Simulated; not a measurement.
Ra II, configuration [Hg] 6p5.5 7s1 7p0.5 (fractional occupations, a model configuration).

All-electron calculation, Dirac Kohn-Sham, PBE, spin-unpolarised, spherical densities, finite nucleus; open shells are shared between the two j in proportion to 2j + 1; Fermi nuclear charge, rms radius 5.7211 fm. Program: a radial shooting solver on a logarithmic mesh with Libxc functionals.

Energy parts (eV):
total: -681323.61
kinetic: 815231.68
electron-nucleus: -1740964.56
Hartree: 256416.27
exchange-correlation: -12006.99

Orbitals (lengths in bohr, moments of r in powers of bohr; r(max) is where P^2 peaks):
| orbital | occ. | eigenvalue (eV) | r(max) |
|---|---|---|---|
| 1s1/2 | 2 | -103908.7 | 0.008784 |
| 2s1/2 | 2 | -19085.06 | 0.05190 |
| 2p1/2 | 2 | -18390.21 | 0.03743 |
| 2p3/2 | 4 | -15315.26 | 0.04586 |
| 3s1/2 | 2 | -4739.703 | 0.1462 |
| 3p1/2 | 2 | -4421.147 | 0.1357 |
| 3p3/2 | 4 | -3721.224 | 0.1525 |
| 3d3/2 | 4 | -3203.340 | 0.1177 |
| 3d5/2 | 6 | -3058.173 | 0.1223 |
| 4s1/2 | 2 | -1168.949 | 0.3265 |
| 4p1/2 | 2 | -1026.865 | 0.3229 |
| 4p3/2 | 4 | -848.6909 | 0.3561 |
| 4d3/2 | 4 | -618.6438 | 0.3450 |
| 4d5/2 | 6 | -585.5400 | 0.3547 |
| 4f5/2 | 6 | -284.4489 | 0.3059 |
| 4f7/2 | 8 | -276.2182 | 0.3103 |
| 5s1/2 | 2 | -249.6107 | 0.6900 |
| 5p1/2 | 2 | -196.7022 | 0.7143 |
| 5p3/2 | 4 | -157.6270 | 0.7868 |
| 5d3/2 | 4 | -80.6336 | 0.8677 |
| 5d5/2 | 6 | -75.0775 | 0.8928 |
| 6s1/2 | 2 | -42.8318 | 1.518 |
| 6p1/2 | 1.83333 | -28.6447 | 1.680 |
| 6p3/2 | 3.66667 | -22.7730 | 1.879 |
| 6d3/2 | 0 | -7.6553 | 2.651 |
| 6d5/2 | 0 | -7.2600 | 2.760 |
| 7s1/2 | 1 | -8.6992 | 3.744 |
| 7p1/2 | 0.166667 | -5.9390 | 4.528 |
| 7p3/2 | 0.333333 | -5.2081 | 5.007 |

The highest occupied level is 7p3/2 at -5.208 eV. The configuration is held as typed, so some empty levels lie below it. The electron density at the nucleus is 4.434e+06 e/bohr^3. Summed over all electrons, <r^2> = 90.72 bohr^2, which gives a Langevin (diamagnetic) susceptibility term of -71.8 x 10^-6 cm^3/mol.

Timing: the run behind this took 0.28 s on one thread (processor not recorded).
